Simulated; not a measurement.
Species: the uranium ion U72+. Configuration: [Ar] 4s2 (not the ground configuration). Method: Dirac Kohn-Sham, BLYP, spin-unpolarised, spherical densities, point nucleus; computed with a radial shooting solver on a logarithmic mesh with Libxc functionals.

Normalised radial functions P(r) = r R(r) (large component), r in bohr:

| r | 3p1/2 | 4s1/2 |
|---|---|---|
| 0.0006898 | 0.0787 | 0.2910 |
| 0.0008699 | 0.0963 | 0.3384 |
| 0.001097 | 0.1185 | 0.3911 |
| 0.001384 | 0.1466 | 0.4489 |
| 0.001745 | 0.1827 | 0.5102 |
| 0.0022 | 0.2293 | 0.5727 |
| 0.002797 | 0.2918 | 0.6343 |
| 0.003528 | 0.3703 | 0.6845 |
| 0.004449 | 0.4717 | 0.7164 |
| 0.00561 | 0.6011 | 0.7177 |
| 0.007075 | 0.7634 | 0.6732 |
| 0.008923 | 0.9612 | 0.5659 |
| 0.01125 | 1.1909 | 0.3805 |
| 0.01419 | 1.4379 | 0.1095 |
| 0.0179 | 1.6690 | -0.2359 |
| 0.02257 | 1.8253 | -0.6132 |
| 0.02846 | 1.8194 | -0.9368 |
| 0.0359 | 1.5457 | -1.0792 |
| 0.04563 | 0.8870 | -0.8892 |
| 0.05755 | -0.1187 | -0.3075 |
| 0.07258 | -1.3343 | 0.5523 |
| 0.09153 | -2.4284 | 1.3198 |
| 0.1154 | -2.9953 | 1.4616 |
| 0.1456 | -2.7960 | 0.6352 |
| 0.1836 | -1.9828 | -0.8677 |
| 0.2315 | -1.0330 | -2.1127 |
| 0.292 | -0.3729 | -2.2747 |
| 0.3682 | -0.0858 | -1.4810 |
| 0.4643 | -0.0113 | -0.5878 |
| 0.5856 | -0.0007 | -0.1342 |
| 0.7385 | 0.0000 | -0.0158 |

3p1/2: eigenvalue -10463.6 eV, 1 radial node at r = 0.0562 bohr, <r> = 0.130 bohr, 90 % of the charge inside 0.195 bohr. 4s1/2: eigenvalue -5572.0 eV, 3 radial nodes at r = 0.0153, 0.0628, 0.161 bohr, <r> = 0.265 bohr, 90 % of the charge inside 0.376 bohr.

Timing: the calculation behind this needed 0.07 s of wall time on one thread (processor not recorded).
